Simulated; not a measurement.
The numbers below are computed, except where a source is named.
Ionisation of neutral plutonium, [Rn] 5f6 7s2, to Pu+, [Rn] 5f6 7s1, under several functionals. Dirac Kohn-Sham, spin-unpolarised, spherical densities, finite nucleus; open shells are shared between the two j in proportion to 2j + 1; a radial shooting solver on a logarithmic mesh with Libxc functionals.

[
 {"functional": "BLYP", "E(Pu) (hartree)": "-29670.9826", "Exc (hartree)": "-499.4521", "IE (eV)": "6.301", "-e(HOMO) (eV)": "1.266", "<r> HOMO (bohr)": "1.494", "IE error (eV)": "+0.276"},
 {"functional": "BP86", "E(Pu) (hartree)": "-29672.5727", "Exc (hartree)": "-501.0669", "IE (eV)": "6.526", "-e(HOMO) (eV)": "1.594", "<r> HOMO (bohr)": "1.488", "IE error (eV)": "+0.500"},
 {"functional": "AM05", "E(Pu) (hartree)": "-29655.6764", "Exc (hartree)": "-484.0358", "IE (eV)": "6.301", "-e(HOMO) (eV)": "1.489", "<r> HOMO (bohr)": "1.483", "IE error (eV)": "+0.276"},
 {"functional": "PBEsol", "E(Pu) (hartree)": "-29662.4844", "Exc (hartree)": "-490.8917", "IE (eV)": "6.368", "-e(HOMO) (eV)": "1.506", "<r> HOMO (bohr)": "1.487", "IE error (eV)": "+0.343"},
 {"functional": "RPBE", "E(Pu) (hartree)": "-29670.4062", "Exc (hartree)": "-498.8847", "IE (eV)": "6.224", "-e(HOMO) (eV)": "1.455", "<r> HOMO (bohr)": "1.485", "IE error (eV)": "+0.199"}
]

NIST Atomic Spectra Database: 6.026 eV (measured). Closest: RPBE. The Delta-SCF values span 0.30 eV, the total energies 16.90 hartree. The highest occupied level is 5f7/2. Spin polarisation and multiplet splitting are left out, so open shells lie too high by an amount that depends on their filling. Sharing an open shell by 2j + 1 raises it above the true ground level by a part of the spin-orbit splitting, which enters the differences from NIST.

Beside tabulated values, note that spin-unpolarised runs miss the spin-polarisation part of the exchange energy of open shells.

Timing: 10 timed runs behind this took 0.26 to 0.4 s of wall time each (median 0.34 s), on one thread (processor not recorded).
